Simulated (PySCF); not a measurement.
**Telling isomers of C10H7ClO apart by NMR**

PySCF 2.14 calculation with shielding tensors at PBE0/pcSseg-1 (GIAO) and GFN2-xTB structure; rapidly exchanging positions averaged, one conformer, gas phase, non-relativistic.

δ = σ(ref) − σ, references computed at the same level: 1H and 13C vs TMS. Where no couplings were computed, multiplicities follow the n + 1 count of equivalent neighbours, and m marks all less simple cases (inequivalent or close neighbours, rings, F or P nearby). Shifts are as computed. Against solution values, carbons near 30 ppm lie about +3 ppm off and those near 130 ppm about +5 ppm; carbons on Cl a further +6 ppm. Of 1211 compounds with measured shifts, 218 miss one by over three times the rms of a fit or turn the order of signals round; such compounds aren't used in these exercises. Carbons bonded to Cl come out too deshielded.

(1) Tabulate the signals of `C#Cc1cc(C(=O)Cl)ccc1C`, `C#Cc1ccc(C)c(C(=O)Cl)c1` and their relative energies.

(2) What is the quickest way to tell C#Cc1cc(C(=O)Cl)ccc1C from C#Cc1ccc(C)c(C(=O)Cl)c1?

Answers

(1) 
```tsv
SMILES	carbon types	δC	δH	E rel. (kcal/mol)
C#Cc1cc(C(=O)Cl)ccc1C	5×C 4×CH 1×CH3	176.1, 157.6, 147.1, 138.2, 134.6, 133.8, 127.2, 95.3, 86.2, 25.0	8.93 (s, 1H), 8.35 (d, 1H), 7.63 (d, 1H), 3.25 (s, 1H), 2.69 (s, 3H)	0.0
C#Cc1ccc(C)c(C(=O)Cl)c1	5×C 4×CH 1×CH3	176.7, 152.2, 148.6, 146.0, 136.7, 133.9, 125.3, 88.8, 87.4, 27.1	9.04 (s, 1H), 7.99 (d, 1H), 7.55 (d, 1H), 2.89 (s, 1H), 2.81 (s, 3H)	3.1
```

Energies are electronic energies at PBE0/pcSseg-1 on these geometries, without zero-point or thermal terms, each for the one conformer computed, which needn't be the lowest.

(2) Both give the same number of carbon signals, with the same numbers of each carbon type, so the positions decide. The first has a terminal alkyne carbon (CH) at 95.3 ppm, the second a terminal alkyne carbon (CH) at 88.8 ppm. Their most deshielded carbons lie at 176.1 and 176.7 ppm.

Run times: of two timed runs behind this (PBE0/pcSseg-1 NMR shielding; inputs of 19 atoms), the shorter needed 64 s of wall time and the longer 80 s, on one thread of Arm Neoverse V1 or Arm Neoverse V2. The hosts were shared with other jobs.
